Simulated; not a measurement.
Reaction (ligand exchange at the Al–N bond): `C=[CH][AlH][NH2]` + HCl → `C=[CH][AlH][Cl]` + NH₃

Isolated molecules relaxed with PBE0-D4/def2-TZVP; ΔE leaves out vibrations. CCSD(T)/CBS is the MP2 limit (def2-TZVPP, def2-QZVPP) plus CCSD(T) − MP2 in def2-TZVPP, frozen cores. This one scheme is used for every species. DFT in def2-TZVPP. B3LYP here is the variant with VWN-RPA as its local correlation; programs differ in this. HSE06 is defined as in plane-wave codes. One conformer a species, not always the lowest.

`C=[CH][AlH][NH2]`:

```xyz
10

C     0.635   -1.679    0.138
C     0.606   -0.625    0.956
Al   -0.195    1.078    0.466
N    -0.893    1.266   -1.148
H     1.083   -2.631    0.417
H     0.209   -1.648   -0.863
H     1.061   -0.767    1.937
H    -0.261    2.325    1.441
H    -1.327    2.114   -1.474
H    -0.919    0.566   -1.871
```

HCl:

Z-matrix (Å, degrees):
```
Cl
H 1 1.279
```

`C=[CH][AlH][Cl]`:

Z-matrix (Å, degrees):
```
C
C 1 1.335
H 1 1.088 2 121.8
H 1 1.088 2 122.6 3 180.0
Al 2 1.929 1 121.5 3 0.1
H 2 1.090 1 117.1 3 -180.0
Cl 5 2.104 2 116.6 1 -0.2
H 5 1.576 2 125.7 1 179.8
```

NH₃:

Cartesian coordinates in Å:
```
N 0.255 -0.118 0.016
H -0.340 -0.599 -0.647
H -0.223 -0.131 0.909
H 0.308 0.849 -0.279
```

| level | ΔE (kJ/mol) | difference from CCSD(T)/CBS |
| --- | --- | --- |
| LDA (SPW92) | -70.5 | 7.9 |
| PBE-D4 | -77.2 | 1.2 |
| revPBE-D4 | -77.0 | 1.4 |
| BLYP-D4 | -73.2 | 5.2 |
| r2SCAN-D4 | -79.7 | -1.3 |
| B97M-V | -81.0 | -2.6 |
| PBE0-D4 | -80.9 | -2.5 |
| r2SCAN0-D4 | -82.1 | -3.7 |
| HSE06-D4 | -81.2 | -2.8 |
| BHLYP-D4 | -81.1 | -2.7 |
| CAM-B3LYP-D4 | -74.3 | 4.1 |
| ωB97X-V | -78.9 | -0.5 |
| ωB97M-V | -78.7 | -0.3 |
| B2PLYP | -77.2 | 1.2 |
| PBE-QIDH | -81.9 | -3.5 |
| PBE | -77.3 | 1.1 |
| BLYP | -73.6 | 4.8 |
| r2SCAN | -79.9 | -1.5 |
| PBE0 | -80.9 | -2.5 |
| B3LYP | -76.5 | 1.9 |
| r2SCANh | -80.8 | -2.4 |
| r2SCAN0 | -82.2 | -3.8 |
| HSE06 | -81.1 | -2.7 |
| BHLYP | -80.2 | -1.8 |
| CAM-B3LYP | -74.2 | 4.2 |
| LC-ωPBE | -77.2 | 1.2 |
| RPA@PBE/def2-TZVPP | -71.7 | 6.7 |
| HF/def2-SVP | -90.5 | -12.1 |
| MP2/def2-SVP | -78.8 | -0.4 |
| CCSD/def2-SVP | -77.3 | 1.1 |
| CCSD(T)/def2-SVP | -76.5 | 1.9 |
| HF/def2-TZVPP | -86.5 | -8.1 |
| MP2/def2-TZVPP | -78.5 | -0.1 |
| SCS-MP2/def2-TZVPP | -76.7 | 1.7 |
| CCSD(T)/def2-TZVPP | -75.4 | 3.0 |
| HF/def2-QZVPP | -85.5 | -7.1 |
| MP2/def2-QZVPP | -79.9 | -1.5 |
| SCS-MP2/def2-QZVPP | -78.3 | 0.1 |
| MP2/CBS(def2) | -81.5 | -3.1 |
| CCSD/CBS(def2) | -78.8 | -0.4 |
| CCSD(T)/CBS | -78.4 | 0 |

(1) What do rigid-rotor, harmonic-oscillator terms from PBE0-D4/def2-TZVP frequencies (298.15 K, 1 bar) make of the CCSD(T)/CBS value? (An estimate is asked.)

Largest T1 diagnostic among the species: 0.012.

Results:

(1) The calculation gave: ΔZPE = +10.0 kJ/mol, ΔH = -69.2 kJ/mol, ΔS = -9 J/(mol·K), ΔG = -66.5 kJ/mol. Modes under 50 cm⁻¹ make the entropy rough.

Leaving LDA and LC-ωPBE aside and taking each functional with its dispersion term where it has one, the values spread over 8.8 kJ/mol, from r2SCAN0-D4 to BLYP-D4. LDA lies +6.8 kJ/mol from PBE without D4. From BLYP to BHLYP (50 % exact exchange), in def2-TZVPP and without D4, ΔE moves by −6.6 kJ/mol. In def2-TZVPP, CCSD(T) changes the Hartree–Fock value by +11.0 kJ/mol (the triples alone add +0.4 kJ/mol) and MP2 changes it by +8.0 kJ/mol.

CCSD(T)/CBS has its own doubt, a few kJ/mol and more with outer-core shells, so smaller differences from it don't rank the levels.

Wall-clock times of runs on species here (2 to 10 atoms): BLYP-D4/def2-TZVPP single point (4 runs), 0.2 to 3.2 s each; LC-wPBE/def2-TZVPP single point (2 runs), 0.75 to 3.1 s each; B3LYP-D4/def2-TZVPP single point (4 runs), 0.25 to 5.5 s each; HSE06-D4/def2-TZVPP single point, 3.8 s; wB97M-V/def2-TZVPP single point (4 runs), 0.8 to 14 s each; PBE0-D4/def2-TZVP vibrational analysis (4 runs), 1.5 s to 2.6 min each. They ran on 2 threads of AMD EPYC 7R13 or Arm Neoverse V1 (where recorded). Some hosts were shared, and the program was a development build.
